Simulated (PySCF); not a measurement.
# Telling isomers of C$_{7}$H$_{10}$FNSi apart by NMR

One averaged value for each set of equivalent atoms, single conformer, no relativistic terms, in vacuum. Geometry from GFN2-xTB; NMR shieldings at PBE0/pcSseg-1/GIAO; PySCF.

Shifts are taken against calculated references (same method and geometry level): ¹H, ¹³C vs TMS. Splittings of carbon signals by F and P are missing where no couplings were computed. Where no couplings were computed, multiplicities follow the n + 1 count of equivalent neighbours, and m marks all less simple cases (inequivalent or close neighbours, rings, F or P nearby). Shifts are as computed. Against solution values, carbons near 30 ppm lie about +3 ppm off and those near 130 ppm about +5 ppm. Of 1309 compounds with measured shifts, 239 miss one by over three times the rms of a fit or turn the order of signals round; such compounds aren't used in these exercises.

(1) Tabulate the signals of `C#C[Si@@](F)(C#CC)N(C)C`, `N#C[C@@H]1CC[SiH2]C/C1=C/F`, `C/N=C\C#C[C@@]1([SiH3])C[C@H]1F`, `CC(C)[C@]1(F)[SiH2]C=C1C#N` and their relative energies.

(2) What is the quickest way to tell C#C[Si@@](F)(C#CC)N(C)C from N#C[C@@H]1CC[SiH2]C/C1=C/F?

(3) What is the quickest way to tell N#C[C@@H]1CC[SiH2]C/C1=C/F from C/N=C\C#C[C@@]1([SiH3])C[C@H]1F?

(4) What is the quickest way to tell C#C[Si@@](F)(C#CC)N(C)C from C/N=C\C#C[C@@]1([SiH3])C[C@H]1F?

## Answers

(1) 
```json
{"SMILES": "C#C[Si@@](F)(C#CC)N(C)C", "carbon types": "3×C 1×CH 3×CH3", "δC": "109.5, 98.7, 88.1, 84.2, 37.9, 5.6", "δH": "2.67 (s, 6H), 2.05 (s, 3H), 1.76 (s, 1H)", "E rel. (kcal/mol)": "0.8"}
{"SMILES": "N#C[C@@H]1CC[SiH2]C/C1=C/F", "carbon types": "2×C 2×CH 3×CH2", "δC": "151.5, 125.1, 124.6, 34.0, 28.8, 13.0, 7.5", "δH": "6.86 (m, 1H), 4.33 (m, 1H), 4.08 (m, 1H), 4.02 (m, 1H), 2.41 (m, 1H), 2.21 (m, 1H), 1.74 (m, 1H), 1.61 (m, 1H), 1.51 (m, 1H), 0.91 (m, 1H)", "E rel. (kcal/mol)": "0.0"}
{"SMILES": "C/N=C\\C#C[C@@]1([SiH3])C[C@H]1F", "carbon types": "3×C 2×CH 1×CH2 1×CH3", "δC": "147.1, 106.4, 79.1, 75.8, 46.7, 22.5, 3.9", "δH": "7.60 (s, 1H), 4.54 (m, 1H), 3.99 (s, 3H), 3.93 (s, 3H), 1.42 (m, 1H), 1.00 (m, 1H)", "E rel. (kcal/mol)": "67.0"}
{"SMILES": "CC(C)[C@]1(F)[SiH2]C=C1C#N", "carbon types": "3×C 2×CH 2×CH3", "δC": "167.1, 149.2, 118.3, 113.0, 36.0, 22.1, 20.1", "δH": "7.52 (m, 1H), 5.04 (m, 1H), 4.76 (m, 1H), 2.29 (m, 1H), 1.15 (d, 3H), 0.89 (d, 3H)", "E rel. (kcal/mol)": "22.6"}
```

Energies are electronic energies at PBE0/pcSseg-1 on these geometries, without zero-point or thermal terms, each for the one conformer computed, which needn't be the lowest.

(2) Count the carbon signals: 6 against 7. The first has a methyl carbon bonded to N (CH3) at 37.9 ppm, the second an sp3 CH2 in a ring at 34.0 ppm. Their most deshielded carbons lie at 109.5 and 151.5 ppm. In the proton spectra the most deshielded non-exchanging signals are 2.67 (s, 6H) and 6.86 (m, 1H).

(3) Both give the same number of carbon signals, but DEPT or the intensities differ. The first has an allylic sp3 CH at 28.8 ppm, the second a methyl carbon bonded to N (CH3) at 46.7 ppm. Their most deshielded carbons lie at 151.5 and 147.1 ppm. In the proton spectra the most deshielded non-exchanging signals are 6.86 (m, 1H) and 7.60 (s, 1H).

(4) Count the carbon signals: 6 against 7. The first has a propargylic methyl carbon (CH3) at 5.6 ppm, the second a three-membered-ring carbon (CH2) at 22.5 ppm. Their most deshielded carbons lie at 109.5 and 147.1 ppm. In the proton spectra the most deshielded non-exchanging signals are 2.67 (s, 6H) and 7.60 (s, 1H).

Timing: 4 timed runs behind this (PBE0/pcSseg-1 NMR shielding; inputs of 20 atoms) needed 52 s to 2.1 min of wall time each, on one thread of Arm Neoverse N1 or Arm Neoverse V2. The hosts were shared with other jobs.
